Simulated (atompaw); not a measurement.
Scattering properties, PAW (atompaw) potential for Fe

```json
{"Element": "Fe (Z = 26)", "Generator": "atompaw 4.2.0.5", "Type": "PAW", "Functional": "PBEsol", "Relativity": "non-relativistic", "Frozen core": "[Ne]", "Valence charge": "16", "Reference configuration": "3s2 3p6 3d6 4s1.5 4p0 (charge +0.5)", "Partial waves": "3s (bound): rc 1.25 bohr; 4s (bound): rc 1.45 bohr; 3p (bound): rc 0.95 bohr; 4p (bound, empty): rc 1.30 bohr; 3d (bound): rc 1.60 bohr; 3d channel at 0.8 Ry: rc 1.60 bohr", "Local potential": "troulliermartins scheme with l = 3 at -0.5 Ry, radius 1.25 bohr", "Core correction": "smooth core density matched at 1.50 bohr", "Augmentation charge": "sinc compensation charge, radius 1.30 bohr; PAW radius 1.60 bohr; waves and projectors: custom rrkj vanderbiltortho"}
```

The phase is arctan(r·u′/u) with u = r·R(r), unwrapped; energies in Ry, scanned from -9 to 5 Ry. A pole is an energy at which the radial function vanishes at the test radius. The pseudo phase is shifted by a multiple of π to meet the all-electron one at the reference energy, and phase errors are pseudo minus all-electron; the curves can meet again beyond the range given. Levels narrower than the energy grid can be missing from the lists of poles.

Question: For each channel, where are the poles, and over which energies does the pseudopotential scatter like the atom?

Answer:

```json
{"channel": "s", "radius (bohr)": "1.61", "reference energy (Ry)": "-0.63", "poles, all-electron": "-6.63", "poles, pseudo": "-6.63", "unbroken range about the reference energy with phases within 0.05 rad": "the whole range", "phase error 1 Ry above the reference energy (rad)": "+0.000"}
{"channel": "p", "radius (bohr)": "1.61", "reference energy (Ry)": "-0.31", "poles, all-electron": "-4.11", "poles, pseudo": "-4.11", "unbroken range about the reference energy with phases within 0.05 rad": "the whole range", "phase error 1 Ry above the reference energy (rad)": "-0.000"}
{"channel": "d", "radius (bohr)": "1.61", "reference energy (Ry)": "-0.87", "poles, all-electron": "0.11", "poles, pseudo": "0.11", "unbroken range about the reference energy with phases within 0.05 rad": "below 3.0", "phase error 1 Ry above the reference energy (rad)": "-0.000"}
```

Phases in the d channel:

| E (Ry) | all-electron | pseudo |
| --- | --- | --- |
| -9.00 | 1.360 | 1.352 |
| -8.52 | 1.353 | 1.345 |
| -8.04 | 1.347 | 1.338 |
| -7.56 | 1.339 | 1.331 |
| -7.08 | 1.330 | 1.322 |
| -6.60 | 1.320 | 1.312 |
| -6.12 | 1.309 | 1.301 |
| -5.64 | 1.296 | 1.288 |
| -5.16 | 1.281 | 1.273 |
| -4.68 | 1.263 | 1.255 |
| -4.20 | 1.240 | 1.232 |
| -3.72 | 1.210 | 1.203 |
| -3.24 | 1.169 | 1.162 |
| -2.76 | 1.108 | 1.101 |
| -2.28 | 1.004 | 0.998 |
| -1.80 | 0.784 | 0.778 |
| -1.32 | 0.139 | 0.135 |
| -0.84 | -0.956 | -0.956 |
| -0.36 | -1.400 | -1.401 |
| 0.12 | -1.573 | -1.574 |
| 0.60 | -1.670 | -1.670 |
| 1.08 | -1.738 | -1.738 |
| 1.56 | -1.796 | -1.797 |
| 2.04 | -1.851 | -1.857 |
| 2.52 | -1.911 | -1.930 |
| 3.00 | -1.981 | -2.034 |
| 3.48 | -2.071 | -2.220 |
| 3.96 | -2.194 | -2.677 |
| 4.44 | -2.376 | -3.694 |
| 4.92 | -2.657 | -4.330 |

The atompaw run behind this needed 1.3 s on one thread (processor not recorded).
